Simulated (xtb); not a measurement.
F$_{3}$Zr, doublet, geometry from GFN2-xTB of the parent state (such geometries of metal compounds can be far from the true shape) (the multiplicity is a formal guess); GFN1-xTB (xtb).

The xtb input:
```
$ xtb mol.xyz --gfn 1 --chrg 0 --uhf 1 --json

# file mol.xyz
4

Zr     0.02000427     0.26414978     0.08294750
F      1.66513418    -0.48457307    -0.23468234
F     -0.80901794    -0.79026402     1.33548922
F     -0.94502410     0.10083807    -1.46946243
```

It wrote (shortened):

```
   ID    Z sym.   atoms
    1   40 Zr     1
    2    9 F      2-4

           -------------------------------------------------
          |                Calculation Setup                |
           -------------------------------------------------

           -------------------------------------------------
          |                 G F N 1 - x T B                 |
           -------------------------------------------------

          ...................................................
          :                      SETUP                      :
          :.................................................:
          :  # basis functions                  22          :
          :  # atomic orbitals                  21          :
          :  # shells                            9          :
          :  # electrons                        25          :
          :  # halogen bonds                     0          :
          :  max. iterations                   250          :
          :  Hamiltonian                  GFN1-xTB          :
          :  restarted?                      false          :
          :  GBSA solvation                  false          :
          :  PC potential                    false          :
          :  electronic temp.          300.0000000     K    :
          :  accuracy                    1.0000000          :
          :  -> integral cutoff          0.2500000E+02      :
          :  -> integral neglect         0.1000000E-07      :
          :  -> SCF convergence          0.1000000E-05 Eh   :
          :  -> wf. convergence          0.2000000E-04 e    :
          :  Broyden damping             0.4000000          :
          :  net charge                          0          :
          :  unpaired electrons                  1          :
          ...................................................

 iter      E             dE          RMSdq      gap      omega  full diag
   1    -16.9361796 -0.169362E+02  0.809E+00    0.29       0.0  T
   2    -16.9682459 -0.320663E-01  0.481E+00    0.21       1.0  T
   3    -16.9717475 -0.350165E-02  0.238E+00    0.25       1.0  T
   4    -16.9764995 -0.475200E-02  0.837E-02    0.23       1.0  T
   5    -16.9765315 -0.320238E-04  0.104E-02    0.23       4.8  T
   6    -16.9765317 -0.174322E-06  0.209E-04    0.23     239.7  T
   7    -16.9765317 -0.572200E-10  0.747E-05    0.23     669.4  T
   8    -16.9765317 -0.149321E-10  0.336E-06    0.23   14870.8  T

   *** convergence criteria satisfied after 8 iterations ***

         :::::::::::::::::::::::::::::::::::::::::::::::::::::
         ::                     SUMMARY                     ::
         :::::::::::::::::::::::::::::::::::::::::::::::::::::
         :: total energy             -16.943940511266 Eh    ::
         :: gradient norm              0.021780269796 Eh/a0 ::
         :: HOMO-LUMO gap              0.231829912130 eV    ::
         ::.................................................::
         :: SCC energy               -16.976531710030 Eh    ::
         :: -> electrostatic           0.128781413409 Eh    ::
         :: repulsion energy           0.033213177145 Eh    ::
         :: dispersion energy         -0.000621978381 Eh    ::
         :: halogen bond corr.         0.000000000000 Eh    ::
         :: add. restraining           0.000000000000 Eh    ::
         :: total charge               0.000000000000 e     ::
         :::::::::::::::::::::::::::::::::::::::::::::::::::::

           -------------------------------------------------
          |                Property Printout                |
           -------------------------------------------------

    * Orbital Energies and Occupations

         #    Occupation            Energy/Eh            Energy/eV
      -------------------------------------------------------------
         1        2.0000           -0.8097653             -22.0348
         2        2.0000           -0.7948343             -21.6285
         3        2.0000           -0.7948343             -21.6285
         4        2.0000           -0.5103102             -13.8862
         5        2.0000           -0.5029663             -13.6864
         6        2.0000           -0.4993410             -13.5878
         7        2.0000           -0.4993410             -13.5878
         8        2.0000           -0.4921406             -13.3918
         9        2.0000           -0.4921406             -13.3918
        10        2.0000           -0.4908823             -13.3576
        11        2.0000           -0.4908823             -13.3576
        12        2.0000           -0.4871451             -13.2559
        13        0.9842           -0.3196186              -8.6973 (HOMO)
        14        0.0079           -0.3110990              -8.4654 (LUMO)
        15        0.0079           -0.3110990              -8.4654
        16                         -0.2703719              -7.3572
        17                         -0.2703719              -7.3572
        18                         -0.1552570              -4.2248
        19                          0.0782340               2.1289
        20                          0.0782340               2.1289
        21                          0.2114565               5.7540
      -------------------------------------------------------------
                  HL-Gap            0.0085196 Eh            0.2318 eV
             Fermi-level           -0.3595368 Eh           -9.7835 eV

  Mulliken/CM5 charges         n(s)   n(p)   n(d)
     1Zr    1.29094  1.80465   0.378  0.845  1.486
     2F    -0.43031 -0.60155   1.762  5.669  0.000
     3F    -0.43031 -0.60155   1.762  5.669  0.000
     4F    -0.43031 -0.60155   1.762  5.669  0.000

Wiberg/Mayer (AO) data.
largest (>0.10) Wiberg bond orders for each atom

 ---------------------------------------------------------------------------
     #   Z sym  total        # sym  WBO       # sym  WBO       # sym  WBO
 ---------------------------------------------------------------------------
     1  40 Zr   2.980 --     2 F    0.993     3 F    0.993     4 F    0.993
     2   9 F    1.036 --     1 Zr   0.993
     3   9 F    1.036 --     1 Zr   0.993
     4   9 F    1.036 --     1 Zr   0.993
 ---------------------------------------------------------------------------

Topologies differ in total number of bonds
Writing topology from bond orders to xtbtopo.mol

 dipole moment from electron density (au)
     X       Y       Z
   0.1756   2.3193   0.7283  total (Debye):    6.195

           -------------------------------------------------
          | TOTAL ENERGY              -16.943940511266 Eh   |
          | GRADIENT NORM               0.021780269796 Eh/α |
          | HOMO-LUMO GAP               0.231829912130 eV   |
           -------------------------------------------------

normal termination of xtb
```
